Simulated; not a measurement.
All-electron atom: Ta III in [Xe] 4f14 5d2.5 5f0.5 (fractional occupations, a model configuration). All-electron calculation, Dirac Kohn-Sham, BLYP, spin-unpolarised, spherical densities, point nucleus; open shells are shared between the two j in proportion to 2j + 1. Program: a radial shooting solver on a logarithmic mesh with Libxc functionals.

Normalised radial functions P(r) = r R(r) (large component), r in bohr:

r	5p3/2	4f7/2	6s1/2
0.002142	0.0041	0.0000	0.0395
0.002534	0.0055	0.0000	0.0440
0.002973	0.0074	0.0000	0.0485
0.003489	0.0099	0.0000	0.0530
0.004128	0.0133	0.0000	0.0576
0.004844	0.0177	0.0000	0.0617
0.005684	0.0233	0.0000	0.0651
0.006724	0.0310	0.0000	0.0677
0.007891	0.0404	0.0000	0.0686
0.00926	0.0522	0.0001	0.0675
0.01095	0.0677	0.0001	0.0634
0.01285	0.0856	0.0002	0.0562
0.01508	0.1069	0.0003	0.0450
0.01784	0.1327	0.0006	0.0286
0.02094	0.1597	0.0010	0.0086
0.02457	0.1876	0.0019	-0.0152
0.02907	0.2151	0.0033	-0.0428
0.03411	0.2355	0.0058	-0.0689
0.04003	0.2450	0.0100	-0.0912
0.04736	0.2364	0.0173	-0.1055
0.05557	0.2039	0.0287	-0.1052
0.06521	0.1429	0.0467	-0.0871
0.07714	0.0476	0.0761	-0.0472
0.09053	-0.0665	0.1183	0.0076
0.1062	-0.1876	0.1788	0.0697
0.1257	-0.2949	0.2670	0.1264
0.1475	-0.3462	0.3780	0.1533
0.1731	-0.3193	0.5154	0.1379
0.2047	-0.1925	0.6833	0.0703
0.2402	0.0079	0.8540	-0.0308
0.2819	0.2398	1.0177	-0.1378
0.3335	0.4415	1.1591	-0.2126
0.3914	0.5193	1.2428	-0.2120
0.4593	0.4399	1.2621	-0.1281
0.5433	0.1908	1.2109	0.0282
0.6376	-0.1504	1.1042	0.1943
0.7482	-0.5102	0.9578	0.3196
0.8851	-0.8176	0.7825	0.3562
1.039	-0.9822	0.6134	0.2785
1.219	-1.0017	0.4565	0.1017
1.442	-0.8882	0.3154	-0.1480
1.692	-0.7013	0.2085	-0.3905
1.986	-0.4926	0.1288	-0.5833
2.349	-0.2979	0.0714	-0.6901
2.756	-0.1609	0.0371	-0.6862
3.235	-0.0746	0.0172	-0.5933
3.826	-0.0276	0.0067	-0.4389
4.49	-0.0087	0.0023	-0.2834
5.269	-0.0022	0.0007	-0.1563
6.233	-0.0004	0.0001	-0.0691
7.315	-0.0001	0.0000	-0.0257
8.584	0.0000	0.0000	-0.0075
10.15	0.0000	0.0000	-0.0015
11.92	0.0000	0.0000	-0.0002
13.98	0.0000	0.0000	0.0000
16.54	0.0000	0.0000	0.0000
19.41	0.0000	0.0000	0.0000

5p3/2: eigenvalue -55.672 eV, 3 radial nodes at r = 0.0827, 0.239, 0.596 bohr, <r> = 1.32 bohr, 90 % of the charge inside 1.93 bohr. 4f7/2: eigenvalue -42.691 eV, 0 radial nodes, <r> = 0.644 bohr, 90 % of the charge inside 1.08 bohr. 6s1/2 (empty): eigenvalue -20.504 eV, 5 radial nodes at r = 0.0222, 0.0887, 0.230, 0.529, 1.31 bohr, <r> = 2.82 bohr, 90 % of the charge inside 4.05 bohr.

Cost: the run behind this took 0.19 s on one thread (processor not recorded).
